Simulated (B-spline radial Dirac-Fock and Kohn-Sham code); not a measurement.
# Photoemission from Sg⁶⁺ at 3510 eV, detector at θ = 45°, φ = 0°

System: seaborgium as Sg⁶⁺ in the configuration [Rn] 5f14 (predicted ground configuration). These are calculated numbers from a radial B-spline solver; the model is Dirac-Hartree-Slater photoionisation with a Latter tail; cross sections with all multipoles, angular parameters from the dipole term and its interference with E2. Thresholds are orbital energies of the model. For linearly polarised light dσ/dΩ = σ/(4π) [1 + β P₂(cos θ) + (δ + γ cos²θ) sin θ cos φ], with θ from the polarisation vector and φ the angle between the beam and the projection of the electron momentum on the plane normal to the polarisation. The dipole factor is 1 + βP₂ and the non-dipole term is the rest of the bracket. Open shells are filled statistically over j.

| subshell | threshold (eV) | σ (kb) | β | γ | δ | dipole factor | non-dipole term | dσ/dΩ (kb/sr) |
| --- | --- | --- | --- | --- | --- | --- | --- | --- |
| 4s | 2487.7 | 9.14 | 1.11 | 1.22 | 0.010 | 1.278 | +0.439 | 1.25 |
| 4p1/2 | 2276.9 | 8.80 | 1.07 | 1.14 | 0.029 | 1.268 | +0.425 | 1.18 |
| 4p3/2 | 1738.3 | 40.2 | 1.16 | 0.36 | 0.009 | 1.289 | +0.135 | 4.55 |
| 4d3/2 | 1404.7 | 54.6 | 1.02 | -0.04 | 0.012 | 1.254 | -0.007 | 5.42 |
| 4d5/2 | 1312.3 | 77.1 | 1.28 | -0.07 | 0.012 | 1.320 | -0.016 | 8.00 |
| 4f5/2 | 871.8 | 55.4 | 1.07 | 0.29 | 0.110 | 1.268 | +0.181 | 6.39 |
| 4f7/2 | 845.0 | 68.3 | 1.07 | 0.33 | 0.111 | 1.266 | +0.194 | 7.93 |
| 5s | 664.6 | 3.34 | 1.30 | 0.89 | -0.002 | 1.326 | +0.313 | 0.436 |
| 5p1/2 | 573.0 | 3.35 | 1.51 | 0.69 | -0.035 | 1.377 | +0.218 | 0.425 |
| 5p3/2 | 425.1 | 11.7 | 1.39 | 0.18 | -0.011 | 1.349 | +0.054 | 1.30 |
| 5d3/2 | 290.0 | 12.5 | 1.25 | -0.05 | 0.015 | 1.312 | -0.006 | 1.30 |
| 5d5/2 | 268.4 | 17.2 | 1.43 | -0.03 | 0.014 | 1.356 | 0.000 | 1.86 |
| 5f5/2 | 112.8 | 7.84 | 1.15 | 0.39 | 0.103 | 1.286 | +0.211 | 0.934 |
| 5f7/2 | 108.8 | 9.52 | 1.12 | 0.43 | 0.103 | 1.281 | +0.224 | 1.14 |
| 6s | 168.8 | 0.818 | 1.35 | 0.82 | -0.003 | 1.339 | +0.287 | 0.106 |
| 6p1/2 | 137.9 | 0.735 | 1.57 | 0.57 | -0.034 | 1.392 | +0.178 | 0.0918 |
| 6p3/2 | 109.3 | 2.21 | 1.43 | 0.14 | -0.012 | 1.359 | +0.041 | 0.246 |
